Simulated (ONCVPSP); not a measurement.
**tin: ONCV pseudisation with PBE, non-relativistic reference atom.**

ONCVPSP 4.0.1 was run on this input:

```
# ATOM AND REFERENCE CONFIGURATION
# atsym  z   nc   nv     iexc    psfile
  Sn 50.00    8    3        4      upf
#
#   n    l    f
    1    0    2.00
    2    0    2.00
    2    1    6.00
    3    0    2.00
    3    1    6.00
    3    2   10.00
    4    0    2.00
    4    1    6.00
    4    2   10.00
    5    0    2.00
    5    1    2.00
#
# PSEUDOPOTENTIAL AND OPTIMIZATION
# lmax
    2
#
#   l,   rc,      ep,       ncon, nbas, qcut
    0    1.75    0.00    4    9    3.60
    1    2.55    0.00    4    7    2.60
    2    1.60    0.00    5    9    8.90
#
# LOCAL POTENTIAL
# lloc, lpopt,  rc(5),   dvloc0
    4    5    1.20    3.00
#
# VANDERBILT-KLEINMAN-BYLANDER PROJECTORs
# l, nproj, debl
    0    2    3.70
    1    3    3.00
    2    2    0.40
#
# MODEL CORE CHARGE
# icmod, fcfact, rcfact
    0    0.00    0.00
#
# LOG DERIVATIVE ANALYSIS
# epsh1, epsh2, depsh
   -3.00    5.00    0.02
#
# OUTPUT GRID
# rlmax, drl
    6.00    0.01
#
# TEST CONFIGURATIONS
# ncnf
    4
# nvcnf
#   n    l    f
    3
    4    2   10.00
    5    0    2.00
    5    1    1.00
#
    3
    4    2   10.00
    5    0    2.00
    5    1    0.00
#
    3
    4    2   10.00
    5    0    1.00
    5    1    0.00
#
    3
    4    2   10.00
    5    0    2.00
    5    1    1.50
#
```

Command:

```bash
oncvpspnr.x < Sn.dat > Sn.out
```

The program printed (shortened: citation, most of the input echo, consistency checks and plot data are left out):

```
ONCVPSP  (Optimized Norm-Conservinng Vanderbilt PSeudopotential)
scalar-relativistic version 4.0.1

#   n    l    f        energy (Ha)
    1    0    2.00    -1.0279176E+03
    2    0    2.00    -1.5165778E+02
    2    1    6.00    -1.4186843E+02
    3    0    2.00    -2.9167500E+01
    3    1    6.00    -2.5131818E+01
    3    2   10.00    -1.7648985E+01
    4    0    2.00    -4.5588482E+00
    4    1    6.00    -3.2175035E+00
    4    2   10.00    -1.0024298E+00
    5    0    2.00    -3.6052161E-01
    5    1    2.00    -1.3852931E-01

Reference configufation results
  iterations    25
  all-electron total energy (Ha)   -6.02484960D+03

Begin loop to  construct optimized pseudo wave functions
and semi-local pseudopoentials for all angular momenta

   Wellstate for l =  0  n =  7
     eigenvalue =   3.3395
     asymptotic potential =   3.8395
     half-point radius =  3.2538

Calculating optimized projector #   1

 for l=   0

    Fraction of norm inside rc  0.192469
    Optimizing pswf for qcut=   3.60 a_B^-1,  ecut=   6.46 Ha
    Residual kinetic energy error=  7.66D-04 Ha

    Energy error per electron        Cutoff
         Ha          eV             Ha
         0.01000     0.27211        3.71
         0.00100     0.02721        5.93
         0.00010     0.00272       69.27
         0.00001     0.00027       83.53

Calculating optimized projector #   2

 for l=   0

    Fraction of norm inside rc  0.107984
    Optimizing pswf for qcut=   3.60 a_B^-1,  ecut=   6.46 Ha
    Residual kinetic energy error=  6.02D-02 Ha

    Energy error per electron        Cutoff
         Ha          eV             Ha
         0.01000     0.27211       25.34
         0.00100     0.02721       94.09
         0.00010     0.00272      108.64
         0.00001     0.00027      157.09

   Wellstate for l =  1  n =  8
     eigenvalue =   2.8615
     asymptotic potential =   3.3615
     half-point radius =  4.9081

   Wellstate for l =  1  n =  9
     eigenvalue =   5.8615
     asymptotic potential =   6.3615
     half-point radius =  4.2831

Calculating optimized projector #   1

 for l=   1

    Fraction of norm inside rc  0.330899
    Optimizing pswf for qcut=   2.60 a_B^-1,  ecut=   3.37 Ha
    Residual kinetic energy error=  1.95D-03 Ha

    Energy error per electron        Cutoff
         Ha          eV             Ha
         0.01000     0.27211        1.22
         0.00100     0.02721        4.51
         0.00010     0.00272       18.92
         0.00001     0.00027       22.90

Calculating optimized projector #   2

 for l=   1

    Fraction of norm inside rc  0.136045
    Optimizing pswf for qcut=   2.60 a_B^-1,  ecut=   3.37 Ha
    Residual kinetic energy error=  1.15D-01 Ha

    Energy error per electron        Cutoff
         Ha          eV             Ha
         0.01000     0.27211        7.15
         0.00100     0.02721       22.37
         0.00010     0.00272       28.76
         0.00001     0.00027       32.40

Calculating optimized projector #   3

 for l=   1

    Fraction of norm inside rc  0.127817
    Optimizing pswf for qcut=   2.60 a_B^-1,  ecut=   3.37 Ha
    Residual kinetic energy error=  1.34D+00 Ha

    Energy error per electron        Cutoff
         Ha          eV             Ha
         0.01000     0.27211       13.13
         0.00100     0.02721       23.94
         0.00010     0.00272       40.36
         0.00001     0.00027       48.36

WARNING wellstate: negative energy specified for n= 5 l=  2
WARNING scattering state with energy  0.25000000
WARNING will be used for the first projector

   Wellstate for l =  2  n =  5
     eigenvalue =   0.2500
     asymptotic potential =   0.7500
     half-point radius =  5.6847

Calculating optimized projector #   1

 for l=   2

    Fraction of norm inside rc  0.875750
    Optimizing pswf for qcut=   8.91 a_B^-1,  ecut=  39.67 Ha
    Residual kinetic energy error=  7.63D-05 Ha

    Energy error per electron        Cutoff
         Ha          eV             Ha
         0.01000     0.27211       28.50
         0.00100     0.02721       34.06
         0.00010     0.00272       39.42
         0.00001     0.00027      100.09

Calculating optimized projector #   2

 for l=   2

    Fraction of norm inside rc  0.036647
    Optimizing pswf for qcut=   8.91 a_B^-1,  ecut=  39.67 Ha
    Residual kinetic energy error=  1.29D-05 Ha

    Energy error per electron        Cutoff
         Ha          eV             Ha
         0.01000     0.27211       21.49
         0.00100     0.02721       29.25
         0.00010     0.00272       35.24
         0.00001     0.00027       40.34

Construct Vanderbilt / Kleinmman-Bylander projectors

B matrix Hermiticity error, ll=   0
   1   2   -1.4069E-07

  Orthonormal projector coefficients  1.2591E+01  2.4498E+00

B matrix Hermiticity error, ll=   1
   1   2    6.3558E-08
   1   3    1.0811E-07
   2   3    1.7889E-07

  Orthonormal projector coefficients  8.8190E+00  2.8910E+00  6.8205E-01

B matrix Hermiticity error, ll=   2
   1   2    1.6042E-09

  Orthonormal projector coefficients -2.9730E+00 -9.3842E-01

Pseudoatom total energy  -67.954946

Diagnostic tests using Vanderbilt-Kleinman-Bylander pseudopotentials
  1 or more projectors used as specified by nproj input data

   l    rcore       rmatch      e in        delta e   norm test  slope test

   0   1.7592318   1.8126459  -0.3605216  -0.0000001   0.9999998   1.0000003
   0   1.7592318   1.8126459   3.3394784  -0.0000016   1.0000008   1.0000008

   1   2.5644596   2.6423221  -0.1385293   0.0000000   1.0000000   1.0000007
   1   2.5644596   2.6423221   2.8614707   0.0000002   1.0000001   1.0000001
   1   2.5644596   2.6423221   5.8614707  -0.0000002   1.0000004   1.0000004

   2   1.6082493   1.6570792  -1.0024298   0.0000000   1.0000000   1.0000000
   2   1.6082493   1.6570792   0.2500000  -0.0000000   1.0000000   1.0000000

 Testing for bound ghosts
   n   l    E NL Schr. Eq   E Basis Diag.   E Cutoff

       0                       -0.968591    111.76  WARNING - GHOST(-)
   1   0       -0.360522       -0.348297    111.76

   2   1       -0.138529       -0.134513     45.76

   3   2       -1.002430       -1.002361    171.80

 Testing for highly-localized positive-energy ghosts
       l    <radius>/rc     E Basis Diag.   E Cutoff

       1        0.437293        6.507679     45.76  WARNING - GHOST(+)

Test configuration 0

   n   l     f        eae           eps        diff
   1   0  2.0000-1027.91763015
   2   0  2.0000 -151.65777545
   2   1  6.0000 -141.86842704
   3   0  2.0000  -29.16749986
   3   1  6.0000  -25.13181823
   3   2 10.0000  -17.64898484
   4   0  2.0000   -4.55884823
   4   1  6.0000   -3.21750347
   4   2 10.0000   -1.00242981   -1.00242981    0.00D+00
   5   0  2.0000   -0.36052161   -0.36052168   -6.29D-08
   5   1  2.0000   -0.13852931   -0.13852931    5.07D-09

    Total energies and differences
      AE_ref= -6.02484960D+03  AE_tst= -6.02484960D+03  dif=  0.00D+00
      PS_ref= -6.79549463D+01  PS_tst= -6.79549463D+01  dif= -2.13D-13
      PSP excitation error=  2.13D-13

Test configuration 1

   n   l     f        eae           eps        diff
   1   0  2.0000-1028.21174393
   2   0  2.0000 -151.95051328
   2   1  6.0000 -142.16134464
   3   0  2.0000  -29.45981759
   3   1  6.0000  -25.42415861
   3   2 10.0000  -17.94130323
   4   0  2.0000   -4.85050695
   4   1  6.0000   -3.50913857
   4   2 10.0000   -1.29326797   -1.29253537    7.33D-04
   5   0  2.0000   -0.62282614   -0.62285389   -2.78D-05
   5   1  1.0000   -0.37813780   -0.37814853   -1.07D-05

    Total energies and differences
      AE_ref= -6.02484960D+03  AE_tst= -6.02459472D+03  dif=  2.55D-01
      PS_ref= -6.79549463D+01  PS_tst= -6.77000673D+01  dif=  2.55D-01
      PSP excitation error= -6.19D-06

Test configuration 2

   n   l     f        eae           eps        diff
   1   0  2.0000-1028.56194201
   2   0  2.0000 -152.29775714
   2   1  6.0000 -142.50894792
   3   0  2.0000  -29.80618959
   3   1  6.0000  -25.77057820
   3   2 10.0000  -18.28768260
   4   0  2.0000   -5.19524949
   4   1  6.0000   -3.85372479
   4   2 10.0000   -1.63581825   -1.63376535    2.05D-03
   5   0  2.0000   -0.92048380   -0.92033974    1.44D-04

    Total energies and differences
      AE_ref= -6.02484960D+03  AE_tst= -6.02408199D+03  dif=  7.68D-01
      PS_ref= -6.79549463D+01  PS_tst= -6.71873645D+01  dif=  7.68D-01
      PSP excitation error=  2.17D-05

Test configuration 3

   n   l     f        eae           eps        diff
   1   0  2.0000-1029.00243898
   2   0  2.0000 -152.73295363
   2   1  6.0000 -142.94452253
   3   0  2.0000  -30.24081966
   3   1  6.0000  -26.20525923
   3   2 10.0000  -18.72224399
   4   0  2.0000   -5.62682215
   4   1  6.0000   -4.28460736
   4   2 10.0000   -2.06110910   -2.05535034    5.76D-03
   5   0  1.0000   -1.27032757   -1.26820891    2.12D-03

    Total energies and differences
      AE_ref= -6.02484960D+03  AE_tst= -6.02298835D+03  dif=  1.86D+00
      PS_ref= -6.79549463D+01  PS_tst= -6.60946548D+01  dif=  1.86D+00
      PSP excitation error=  9.53D-04

Test configuration 4

   n   l     f        eae           eps        diff
   1   0  2.0000-1028.05663186
   2   0  2.0000 -151.79626764
   2   1  6.0000 -142.00698845
   3   0  2.0000  -29.30583322
   3   1  6.0000  -25.27016009
   3   2 10.0000  -17.78731789
   4   0  2.0000   -4.69695731
   4   1  6.0000   -3.35561245
   4   2 10.0000   -1.14027112   -1.13997571    2.95D-04
   5   0  2.0000   -0.48626859   -0.48628587   -1.73D-05
   5   1  1.5000   -0.25315348   -0.25315946   -5.98D-06

    Total energies and differences
      AE_ref= -6.02484960D+03  AE_tst= -6.02475216D+03  dif=  9.74D-02
      PS_ref= -6.79549463D+01  PS_tst= -6.78575102D+01  dif=  9.74D-02
      PSP excitation error= -1.44D-06
```

oncvpspnr.x prints “scalar-relativistic version” in its banner although the run is non-relativistic.

Note: ghosts flagged at negative energy: s at -26.4 eV; GHOST(+) flagged for p at 177.1 eV. A true bound ghost makes a file unfit for plane-wave use.

The run took about 6 s on one core of a shared server CPU.
